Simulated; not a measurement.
A nudged elastic band was laid between two geometries of CH$_{4}$BClO (8 atoms, charge 0, multiplicity 1).

Level of theory: RKS PBE0/def2-SVP.

```yaml
movable_images: 7
climbing_image: yes
spring: 5.0 eV/Å²
optimiser: quadratic models (default)
start_path: through a guess of the saddle point
force_threshold: 0.05 eV/Å
iteration_limit: 60
end_points: relaxed
```

Image 0:

```xyz
8
Properties=species:S:1:pos:R:3
B -0.146 0.107 0.492
O -0.554 -0.969 1.191
C 0.323 -0.012 -0.992
H 0.299 -1.052 -1.348
Cl -0.153 1.698 1.311
H -0.805 -0.757 2.097
H 1.347 0.380 -1.103
H -0.312 0.604 -1.648
```

Image 8:

```xyz
8
Properties=species:S:1:pos:R:3
B 0.181 0.393 0.312
O -0.365 -1.026 0.799
C 0.511 0.494 -1.061
H -0.717 -1.488 0.022
Cl 0.122 1.449 1.746
H -1.078 -0.905 1.447
H 0.889 1.423 -1.495
H 0.455 -0.340 -1.771
```

**Question.** Which bonds break or form, and what moves?

**Answer.** Bonds broken: C3–H4. Bonds formed: O2–H4.

**Question.** Give the energies along the band, and the barrier.

**Answer.** It converged. The highest image is number 5 of 0 to 8, 3.74 eV above the first end and 0.48 eV above the last; the last end lies 3.26 eV above the first. The profile has 2 maxima (images 1, 5) with wells between them (image 2): this band takes more than one step, which may be the mechanism or a detour left from its start path. Neighbouring images differ by up to 3.6 eV, so the band resolves the path poorly. A vibrational analysis at the climbing image gives one clearly imaginary mode, 1367i cm⁻¹: a first-order saddle point. The orbitals stay closed-shell, which can raise the energy where a bond breaks towards radicals; this wasn't checked here.

```csv
image,path coordinate (Å),energy (eV),C3–H4 (Å),O2–H4 (Å)
0,0.00,0.00,1.10,2.68
1,1.40,0.02,1.10,2.82
2,2.80,0.00,1.10,3.26
3,4.19,0.10,1.10,3.28
4,5.59,0.15,1.10,2.75
5,6.99,3.74,1.61,1.15
6,7.60,3.40,2.17,0.98
7,8.21,3.29,2.45,0.97
8,8.82,3.26,2.57,0.97
```

**Question.** What is the geometry of the highest image?

**Answer.** 
```xyz
8
Properties=species:S:1:pos:R:3:forces:R:3
B 0.044 0.491 0.456 0.00 0.00 0.00
O -0.379 -0.908 0.974 0.00 0.00 0.00
C 0.338 0.288 -0.951 0.00 0.00 0.00
H 0.222 -1.006 0.002 0.00 0.00 0.00
Cl 0.375 1.683 1.696 0.00 0.00 0.00
H -1.331 -1.090 0.930 0.00 0.00 0.00
H 1.010 0.920 -1.537 0.00 0.00 0.00
H -0.280 -0.378 -1.569 0.00 0.00 0.00
```

Run time: 2.2 min on 2 threads of Intel(R) Xeon(R) 6975P-C (Granite Rapids), with other jobs on the host, peak memory 0.17 GiB.
